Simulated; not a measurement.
Calculated with an electronic-structure code (gas phase, PBE0-D4/def2-TZVP geometries, no zero-point term in ΔE). CBS: MP2 limit from def2 TZ/QZ plus the TZ coupled-cluster correction, frozen cores. This one scheme is used for every species. Functionals use def2-TZVPP. Elements past krypton have def2 core potentials. For In outer-core shells are correlated without core-valence functions, which leaves a few kJ/mol of doubt a bond. One conformer a species, not always the lowest.

Consider the formal exchange of groups at the In–F bond: `[F][In]([F])[SiH3]` + `CCOC#N` → `[CH3][In]([F])[SiH3]` + `N#COCF`.

`[F][In]([F])[SiH3]`:

Cartesian coordinates in Å:
```
F -0.528 -2.660 1.108
In 0.078 -0.814 1.032
F 0.793 -0.413 2.795
Si -0.060 0.756 -0.962
H 0.992 1.790 -0.826
H -1.407 1.377 -0.948
H 0.134 -0.037 -2.199
```

`CCOC#N`:

```xyz
10

C     0.026   -0.152    1.118
C     0.353    0.717   -0.064
O     0.623   -0.078   -1.258
C    -0.377   -0.740   -1.705
N    -1.262   -1.347   -2.133
H    -0.152    0.480    1.991
H     0.849   -0.831    1.344
H    -0.877   -0.739    0.936
H    -0.457    1.410   -0.305
H     1.274    1.279    0.075
```

`[CH3][In]([F])[SiH3]`:

Cartesian coordinates in Å:
```
C -1.409 -1.737 0.164
In 0.250 -0.389 0.190
F 1.812 -1.358 0.915
Si 0.980 2.003 -0.362
H -1.165 -2.574 -0.493
H -1.555 -2.125 1.173
H -2.323 -1.257 -0.182
H 2.087 1.965 -1.355
H -0.140 2.802 -0.927
H 1.463 2.669 0.876
```

`N#COCF`:

```xyz
7

N     1.478    1.879    0.728
C     1.104    0.811    0.508
O     0.723   -0.401    0.291
C    -0.593   -0.553   -0.220
F    -0.612   -0.221   -1.527
H    -0.819   -1.612   -0.106
H    -1.281    0.096    0.325
```

```
             level  ΔE (kcal/mol)
         r2SCAN-D4           29.3
           PBE0-D4           27.8
           ωB97M-V           28.6
            B2PLYP           29.3
    MP2/def2-TZVPP           28.6
SCS-MP2/def2-TZVPP           28.7
   CCSD/def2-TZVPP           27.4
SCS-MP2/def2-QZVPP           30.5
```

(1) What does CCSD(T)/CBS give? (Estimate.)

Largest T1 diagnostic among the species: 0.016.

Answers

(1) The calculation gave: +30.1 kcal/mol. The listed levels differ from it by -0.8, -2.3, -1.5, -0.8, -1.5, -1.4, -2.7, 0.4 kcal/mol.

In def2-TZVPP, CCSD(T) changes the Hartree–Fock value by −2.4 kcal/mol (the triples alone add −0.1 kcal/mol) and MP2 changes it by −1.1 kcal/mol.

CCSD(T)/CBS has its own doubt, a few kJ/mol and more with outer-core shells, so smaller differences from it don't rank the levels.

Wall times of runs on species here (7 to 10 atoms): PBE0-D4/def2-TZVPP single point (4 runs), 1.3 to 2.8 s each on 2 to 4 threads; B97M-V/def2-TZVPP single point (3 runs), 3.4 to 7 s each on 2 to 4 threads; wB97M-V/def2-TZVPP single point (4 runs), 4.5 to 9.5 s each on 2 to 4 threads; CCSD(T)/def2-QZVPP single point (2 runs), 8.5 to 21 s each on one NVIDIA H100 GPU, with 2 threads; PBE0-D4/def2-TZVP relaxation (4 runs), 11 to 34 s each on 2 to 4 threads; PBE0-D4/def2-TZVP vibrational analysis (3 runs), 64 s to 1.8 min each on 2 to 4 threads. They ran on AMD EPYC 7R13 or AMD EPYC 9R45 (where recorded). Some hosts and some GPUs were shared with other jobs. The program was a development build.
